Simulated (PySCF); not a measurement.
Po³⁺ (polonium, charge +3): UHF calculation

Configuration: [Xe] 4f14 5d10 6s2 6p1, 2P determinant. Calculation: PySCF 2.14, in aug-cc-pVQZ-PP with ECP60MDF; a scalar-relativistic core potential.

```
Total energy                                                  : -234.877109 hartree
One-electron energy                                           : -387.6458 hartree
Hartree (Coulomb) energy                                      : 169.1985 hartree
Exchange energy                                               : -16.4298 hartree
⟨S²⟩                                                          : 0.7552
⟨L²⟩                                                          : 2.016
Sum of ⟨r⟩                                                    : 25.42 bohr
Sum of ⟨r²⟩                                                   : 37.85 bohr²
Traceless quadrupole moment −½Σ⟨3z² − r²⟩ along its main axis : -2.60 e·bohr²
```

```csv
shell,electrons,mean orbital energy (hartree),spread (hartree),"rms radius, mean of both spins (bohr)"
5s α,1,-8.31428,0,0.875
5s β,1,-8.30566,0,0.875
5p α,3,-5.74909,0.00827,0.990
5p β,3,-5.74216,0.02885,0.990
5d α,5,-2.63068,0.01902,1.24
5d β,5,-2.62268,0.03341,1.24
6s α,1,-1.78364,0,2.08
6s β,1,-1.69499,0,2.08
6p α,1,-1.26927,0,2.52
```

Energies and moments cover only the electrons outside the core potential. Spin-orbit coupling, absent here, splits the open shell strongly.
